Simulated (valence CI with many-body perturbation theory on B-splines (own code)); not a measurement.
**Ac LXXXV: calculated level list**

Calculated by configuration interaction combined with many-body perturbation theory (CI+MBPT): three valence electrons over a frozen Dirac-Fock core [He], radial functions for each j: 11 s, 11 p, 9 d, 7 f, 5 g, 2 h, 1 i, with the one-electron correlation potential Σ1, the two-electron term Σ2, the three-electron term Σ3, Breit, model QED; selected CI, second order for the rest (own B-spline code, finite nucleus).

No measured spectrum was set against this ion. As an estimate, large intervals hold to a few tenths of a per cent, small ones and those within an open d or f shell to about a per cent.

Levels 46 to 90 of 105, with energies above the lowest level, (2s^2 2p1/2) J=1/2. "Leading %" is the weight of the configuration and term that name the level; weights of strongly mixed levels are sums over their largest components and can fall short. In the jj column 3d3/2^4 stands for four electrons in 3d with j = 3/2. Lifetimes count E1, E2, E3, M1 and M2 decay at the calculated energies, and are blank where another channel may lead or the interval is too uncertain; long ones can be off by a factor of two.

| No. | Configuration | Term | J | E (eV) | Leading % | Lifetime | g | Leading jj |
| --- | --- | --- | --- | --- | --- | --- | --- | --- |
| 46 | 2s.2p.3s | 2P° | 1/2 | 20469 | 90 | 983 as | 0.821 | 2s 2p3/2 3s (100 %) |
| 47 | 2s.2p.3p | 2D | 5/2 | 20475 | 44 | 898 as | 1.281 | 2s 2p3/2 3p1/2 (100 %) |
| 48 | 2s.2p.3p | 4P | 3/2 | 20476 | 45 | 2.31 fs | 1.601 | 2s 2p3/2 3p1/2 (100 %) |
| 49 | 2s.2p.3s | 2P° | 3/2 | 20480 | 82 | 1.91 fs | 1.361 | 2s 2p3/2 3s (100 %) |
| 50 | 2s.2p.3p | 2P | 1/2 | 20589 | 46 | 842 as | 1.260 | 2s 2p3/2 3p1/2 (99 %) |
| 51 | 2s.2p.3p | 2D | 3/2 | 20590 | 60 | 1.28 fs | 0.953 | 2s 2p3/2 3p1/2 (99 %) |
| 52 | 2p2.3s | 4P | 3/2 | 20739 | 88 | 2.25 fs | 1.634 | 2p1/2 2p3/2 3s (100 %) |
| 53 | 2p2.3s | 2P | 1/2 | 20753 | 66 | 1.11 fs | 1.277 | 2p1/2 2p3/2 3s (99 %) |
| 54 | 2p2.3s | 2D | 5/2 | 20757 | 66 | 2.04 fs | 1.283 | 2p1/2 2p3/2 3s (100 %) |
| 55 | 2p2.3s | 2D | 3/2 | 20767 | 64 | 1.17 fs | 0.927 | 2p1/2 2p3/2 3s (100 %) |
| 56 | 2p2.3p | 4P° | 1/2 | 20827 | 49 | 540 as | 1.719 | 2p1/2 2p3/2 3p1/2 (100 %) |
| 57 | 2p2.3p | 4D° | 3/2 | 20832 | 54 | 539 as | 1.104 | 2p1/2 2p3/2 3p1/2 (100 %) |
| 58 | 2p2.3p | 2F° | 5/2 | 20844 | 51 | 540 as | 1.016 | 2p1/2 2p3/2 3p1/2 (100 %) |
| 59 | 2p2.3p | 2P° | 3/2 | 20913 | 44 | 566 as | 1.280 | 2p1/2 2p3/2 3p1/2 (99 %) |
| 60 | 2s.2p.3p | 4D | 7/2 | 21474 | 100 | 49.5 fs | 1.385 | 2s 2p3/2 3p3/2 (100 %) |
| 61 | 2s.2p.3p | 2P | 3/2 | 21488 | 55 | 1.33 fs | 1.457 | 2s 2p3/2 3p3/2 (100 %) |
| 62 | 2s.2p.3p | 4P | 5/2 | 21513 | 53 | 1.45 fs | 1.373 | 2s 2p3/2 3p3/2 (100 %) |
| 63 | 2s.2p.3p | 2S | 1/2 | 21519 | 47 | 801 as | 1.316 | 2s 2p3/2 3p3/2 (100 %) |
| 64 | 2s.2p.3d | 4D° | 5/2 | 21563 | 43 | 260 as | 1.197 | 2s 2p3/2 3d3/2 (100 %) |
| 65 | 2s.2p.3d | 4D° | 3/2 | 21572 | 43 | 238 as | 1.290 | 2s 2p3/2 3d3/2 (100 %) |
| 66 | 2s.2p.3d | 2F° | 7/2 | 21573 | 46 | 277 as | 1.169 | 2s 2p3/2 3d3/2 (99 %) |
| 67 | 2s.2p.3d | 4P° | 1/2 | 21580 | 81 | 265 as | 2.096 | 2s 2p3/2 3d3/2 (100 %) |
| 68 | 2s.2p.3p | 2D | 5/2 | 21601 | 71 | 1.58 fs | 1.245 | 2s 2p3/2 3p3/2 (100 %) |
| 69 | 2s.2p.3p | 2P | 3/2 | 21625 | 57 | 1.74 fs | 1.214 | 2s 2p3/2 3p3/2 (100 %) |
| 70 | 2s.2p.3p | 2S | 1/2 | 21631 | 59 | 8.94 fs | 1.709 | 2s 2p3/2 3p3/2 (100 %) |
| 71 | 2s.2p.3d | 2D° | 3/2 | 21681 | 62 | 245 as | 0.889 | 2s 2p3/2 3d3/2 (98 %) |
| 72 | 2s.2p.3d | 2F° | 5/2 | 21685 | 68 | 269 as | 0.912 | 2s 2p3/2 3d3/2 (100 %) |
| 73 | 2s.2p.3d | 2P° | 1/2 | 21699 | 72 | 233 as | 0.595 | 2s 2p3/2 3d3/2 (99 %) |
| 74 | 2s.2p.3d | 4F° | 9/2 | 21796 | 100 | 926 fs | 1.295 | 2s 2p3/2 3d5/2 (100 %) |
| 75 | 2s.2p.3d | 2D° | 5/2 | 21826 | 40 | 331 as | 1.291 | 2s 2p3/2 3d5/2 (96 %) |
| 76 | 2s.2p.3d | 4D° | 7/2 | 21832 | 51 | 230 as | 1.260 | 2s 2p3/2 3d5/2 (94 %) |
| 77 | 2s.2p.3d | 2D° | 3/2 | 21840 | 33 | 385 as | 1.151 | 2s 2p3/2 3d5/2 (81 %) |
| 78 | 2s.2p.3d | 2P° | 1/2 | 21856 | 32 | 521 as | 1.234 | 2p1/2 2p3/2 3p3/2 (62 %) |
| 79 | 2p2.3p | 4D° | 5/2 | 21859 | 49 | 1.05 fs | 1.394 | 2p1/2 2p3/2 3p3/2 (97 %) |
| 80 | 2p2.3p | 2F° | 7/2 | 21873 | 60 | 759 as | 1.205 | 2p1/2 2p3/2 3p3/2 (90 %) |
| 81 | 2p2.3p | 2D° | 3/2 | 21876 | 43 | 741 as | 1.097 | 2p1/2 2p3/2 3p3/2 (83 %) |
| 82 | 2s.2p.3d | 2P° | 1/2 | 21877 | 49 | 379 as | 1.110 | 2s 2p3/2 3d5/2 (60 %) |
| 83 | 2p2.3p | 4S° | 3/2 | 21904 | 35 | 1.03 fs | 1.418 | 2p1/2 2p3/2 3p3/2 (99 %) |
| 84 | 2p2.3p | 2D° | 5/2 | 21912 | 63 | 928 as | 1.162 | 2p1/2 2p3/2 3p3/2 (93 %) |
| 85 | 2s.2p.3d | 2F° | 7/2 | 21931 | 71 | 994 as | 1.161 | 2s 2p3/2 3d5/2 (96 %) |
| 86 | 2p2.3d | 4F | 5/2 | 21933 | 51 | 1.94 fs | 0.938 | 2p1/2 2p3/2 3d3/2 (100 %) |
| 87 | 2p2.3d | 4F | 3/2 | 21934 | 43 | 755 as | 0.911 | 2p1/2 2p3/2 3d3/2 (100 %) |
| 88 | 2p2.3d | 4D | 1/2 | 21944 | 78 | 1.26 fs | 0.268 | 2p1/2 2p3/2 3d3/2 (100 %) |
| 89 | 2p2.3p | 2P° | 1/2 | 21946 | 86 | 1.07 fs | 0.590 | 2p1/2 2p3/2 3p3/2 (98 %) |
| 90 | 2p2.3d | 2G | 7/2 | 21949 | 57 | 4.47 fs | 0.974 | 2p1/2 2p3/2 3d3/2 (100 %) |

Cost: the run behind this took 1.9 min of wall time on one thread of Intel Xeon Platinum 8581C (Emerald Rapids). The host was shared with other jobs.
